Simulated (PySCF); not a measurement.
A species of formula C6H6O2 has this rotational fingerprint, computed with PBE0-D3(BJ)/def2-SVP geometry optimisation, gas phase in PySCF:

- Rotational constants: A = 4876, B = 1641, C = 1237 MHz
- Dipole components: |μa| = 2.56 D, |μb| = 1.84 D, |μc| = 0.00 D
- Inertial defect: -3.14 u·Å²
- κ: -0.78

**Question.** Which candidate fits, each taken in the one conformer that was computed?
A. `[CH3:1][C:2](=[O:3])[c:4]1[cH:5][cH:6][o:7][cH:8]1` with C1–C2–C4–C5 1°
B. `[CH:1]#[C:2][CH2:3][C:4](=[CH2:5])[O:6][CH:7]=[O:8]` with C2–C3–C4–C5 117°, C3–C4–O6–C7 174°, C4–O6–C7–O8 2°
C. `[OH:1][c:2]1[cH:3][cH:4][cH:5][cH:6][c:7]1[OH:8]` with H–O1–C2–C3 180°, C6–C7–O8–H 0°
D. `CC1=CC=CC(=O)O1`
E. `[CH3:1][C:2](=[O:3])[c:4]1[cH:5][cH:6][cH:7][o:8]1` with C1–C2–C4–C5 180°
F. `[CH:1]#[C:2]/[CH:3]=[CH:4]\[O:5][CH2:6][CH:7]=[O:8]` with C3–C4–O5–C6 180°, C4–O5–C6–C7 -178°, O5–C6–C7–O8 179°

**Answer.** E. It is CC(=O)c1ccco1, an asymmetric top, point group Cs. The candidates at the same level (rigid rotor, commonest isotopes):

```csv
SMILES,A (MHz),B (MHz),C (MHz),μa (D),μb (D),μc (D),Δ (u·Å²),point group,rotor
C#C/C=C\OCC=O,5436,858.5,744.9,0.62,1.79,0.02,-3.26,near Cs,near-prolate asymmetric top
CC(=O)c1ccoc1,4947,1544,1186,1.51,2.62,0.00,-3.18,Cs,asymmetric top
Oc1ccccc1O,3429,2250,1359,0.38,2.51,0.00,0.00,Cs,asymmetric top
C#CCC(=C)OC=O,4072,1272,1075,1.30,0.05,0.98,-51.24,C1,asymmetric top
CC(=O)c1ccco1,4876,1641,1237,2.56,1.84,0.00,-3.14,Cs,asymmetric top
Cc1cccc(=O)o1,3613,2037,1313,3.74,2.70,0.01,-3.16,–,asymmetric top
```

`Cc1cccc(=O)o1` has A 26 % too low; `C#CCC(=C)OC=O` has B 22 % too low; `C#C/C=C\OCC=O` has B 48 % too low; `CC(=O)c1ccoc1` has B 6 % too low; `Oc1ccccc1O` has B 37 % too high. In the right answer the mirror of this Cs structure is the ab plane, so μc vanishes by symmetry. No structure here is proved a minimum.

Cost: 6 timed runs behind this (PBE0-D3(BJ)/def2-SVP geometry optimisation; inputs of 14 atoms) needed 42 s to 2.1 min of wall time each (median 54 s), on one thread of Intel Xeon 6975P-C (where recorded). Some hosts were shared with other jobs, which can slow a run.
